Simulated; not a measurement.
All-electron atom: the uranium ion U3+ in [Hg] 5f4 6p5 (not the ground configuration).

Calculated with a radial shooting solver on a logarithmic mesh with Libxc functionals: scalar-relativistic Kohn-Sham, exchange-only LDA, spin-polarised, spherical densities, finite nucleus; open shells are filled with parallel spins first (spin-orbit coupling, left out, can overturn this in heavy ions); Fermi nuclear charge, rms radius 5.8571 fm.

Energy parts (hartree):
part                   energy
total             -27935.8809
kinetic            32805.1296
electron-nucleus  -70630.7172
Hartree            10337.4576
exchange            -447.7509

Orbitals (lengths in bohr, moments of r in powers of bohr; <r^-3> diverges for s and p1/2; r(max) is where P^2 peaks):
orbital  occ.  eigenvalue (hartree)    r(max)   <1/r>      <r^2>  <r^-3>
1s up       1             -4257.486  0.008138   122.4  0.0002623       -
1s down     1             -4257.485  0.008138   122.4  0.0002623       -
2s up       1             -796.7528   0.04835   28.87   0.003918       -
2s down     1             -796.7516   0.04835   28.87   0.003918       -
2p up       3             -662.8740   0.04128   24.15   0.003498   47450
2p down     3             -662.8725   0.04128   24.15   0.003498   47450
3s up       1             -201.6736    0.1368   10.65    0.02509       -
3s down     1             -201.6605    0.1368   10.65    0.02509       -
3p up       3             -164.4870    0.1395   9.315    0.02688   11510
3p down     3             -164.4734    0.1395   9.316    0.02687   11510
3d up       5             -132.0381    0.1140   8.646    0.02237    1280
3d down     5             -132.0271    0.1140   8.646    0.02237    1280
4s up       1             -51.86370    0.3046   4.648     0.1159       -
4s down     1             -51.85290    0.3047   4.648     0.1159       -
4p up       3             -39.70625    0.3256   4.090     0.1353    3026
4p down     3             -39.69603    0.3256   4.090     0.1353    3025
4d up       5             -27.42308    0.3286   3.695     0.1477   306.6
4d down     5             -27.41192    0.3286   3.696     0.1476   306.6
4f up       7             -14.39348    0.2852   3.352     0.1474   68.43
4f down     7             -14.37834    0.2852   3.352     0.1473   68.45
5s up       1             -12.09469    0.6333   2.096     0.4986       -
5s down     1             -12.04386    0.6327   2.101     0.4968       -
5p up       3              -8.33318    0.7041   1.806     0.6364   715.1
5p down     3              -8.26708    0.7031   1.812     0.6328   720.5
5d up       5              -4.37656    0.7987   1.490     0.8963   58.37
5d down     5              -4.29052    0.7963   1.498     0.8879   59.14
6s up       1              -2.55826     1.353  0.8934      2.418       -
6s down     1              -2.43681     1.351  0.8913      2.435       -
6p up       3              -1.65227     1.613  0.7188      3.598   118.1
6p down     2              -1.54170     1.619  0.7097      3.693   114.3
5f up       4              -0.90164     1.078  0.9153      2.548   5.385
6d up       0              -0.80545     2.221  0.4929      7.380   6.042
5f down     0              -0.79258     1.068  0.9099      2.668   5.385
7s up       0              -0.78938     3.048  0.3893      11.86       -
7s down     0              -0.74073     3.116  0.3768      12.57       -
6d down     0              -0.73075     2.283  0.4715      8.021   5.312
7p up       0              -0.57019     3.771  0.3155      18.10   24.13
7p down     0              -0.53618     3.893  0.3036      19.47   21.99
6f up       0              -0.31487     4.627  0.2469      30.73  0.4385
6f down     0              -0.29576     4.976  0.2296      35.20  0.3814

The highest occupied level is 5f up at -24.535 eV. The density falls to 0.001 e/bohr^3 at r = 3.64 bohr. The electron density at the nucleus is 6.736e+06 e/bohr^3 (large components only).

Cost: the run behind this took 0.33 s of wall time on one thread (processor not recorded).
